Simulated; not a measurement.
Isolated molecules relaxed with PBE0-D4/def2-TZVP; ΔE leaves out vibrations. CCSD(T)/CBS is the MP2 limit (def2-TZVPP, def2-QZVPP) plus CCSD(T) − MP2 in def2-TZVPP, frozen cores. This one scheme is used for every species. DFT in def2-TZVPP. Each species was taken in one conformer, which may not be the lowest.

Consider the substitution at a C–N bond: `C=CCN[SiH3]` + `CCNCC` → `C=CCN(CC)CC` + `N[SiH3]`.

| level | ΔE (kJ/mol) | difference from CCSD(T)/CBS |
| --- | --- | --- |
| ωB97M-V | -14.7 | 1.3 |
| r2SCAN | -10.5 | 5.5 |
| HF/def2-TZVPP | 2.7 | 18.7 |
| MP2/def2-TZVPP | -21.2 | -5.2 |
| SCS-MP2/def2-TZVPP | -15.7 | 0.3 |
| CCSD/def2-TZVPP | -13.7 | 2.3 |
| CCSD(T)/def2-TZVPP | -16.8 | -0.8 |
| MP2/def2-QZVPP | -20.7 | -4.7 |
| HF/CBS(def2) | 3.0 | 19.0 |
| MP2/CBS(def2) | -20.4 | -4.4 |
| CCSD(T)/CBS | -16.0 | 0 |

Largest T1 diagnostic among the species: 0.011.

The D4 term adds −9.4 kJ/mol with B3LYP and −5.9 kJ/mol with PBE0; it sums over pairs of atoms, weighted by their polarisabilities, and B3LYP, whose exchange is more repulsive, gets the larger term. Leaving LDA and LC-ωPBE aside and taking each functional with its dispersion term where it has one, the values, not all of them listed here, spread over 6.3 kJ/mol, from ωB97M-V to B2PLYP. LDA lies −13.6 kJ/mol from PBE without D4.

B3LYP here is the variant with VWN-RPA as its local correlation; programs differ in this.

CCSD(T)/CBS has its own doubt, a few kJ/mol and more with outer-core shells, so smaller differences from it don't rank the levels.

Wall-clock times of runs on species here (7 to 23 atoms): LC-wPBE/def2-TZVPP single point (4 runs), 0.7 to 3.7 s each on 3 to 4 threads, plus one NVIDIA H100 GPU for one of the runs; PBE0-D4/def2-TZVP vibrational analysis (3 runs), 15 s to 4.2 min each on 4 threads. The processor was Arm Neoverse V2 (where recorded). Some hosts and some GPUs were shared with other jobs. The program was a development build.
